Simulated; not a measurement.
Compare A (`OB1C[SiH]1[GeH3]`) with its isomer B (`CB1O[SiH]1[GeH3]`).

Calculated with an electronic-structure code (gas phase, PBE0-D4/def2-TZVP geometries, no zero-point term in ΔE). CCSD(T)/CBS adds triple-zeta CCSD(T) − MP2 to the extrapolated MP2 energy (def2 sets, frozen cores). DFT in def2-TZVPP. For Ge outer-core shells are correlated without core-valence functions, which leaves a few kJ/mol of doubt a bond. Scalar relativity is left out up to krypton. Each species was taken in one conformer, which may not be the lowest.

(1) Which isomer does CCSD(T)/CBS put lower? Give the gap. (An estimate is asked.)

(2) Give E(B) − E(A) in kJ/mol with CCSD/def2-TZVPP, ωB97M-V, HF/def2-TZVPP, PBE-D4, r2SCAN-D4, B2PLYP, CCSD(T)/def2-TZVPP. (Estimate.)

Largest T1 diagnostic: 0.014.

Answers

(1) Computed: B, by 100.5 kJ/mol.

(2) The program gave: CCSD/def2-TZVPP -101.3, ωB97M-V -99.9, HF/def2-TZVPP -105.2, PBE-D4 -92.6, r2SCAN-D4 -98.9, B2PLYP -104.8, CCSD(T)/def2-TZVPP -101.3. None reverses the order clearly.

Wall-clock times of runs on species here (12 atoms): PBE-D4/def2-TZVPP single point (2 runs), 2.9 to 5.5 s each; CCSD(T)/def2-TZVPP single point (2 runs), 5.1 to 9.8 min each. They ran on 4 threads of Arm Neoverse N1 or Arm Neoverse V2. The hosts were shared, so the times are rough. The program was a development build.
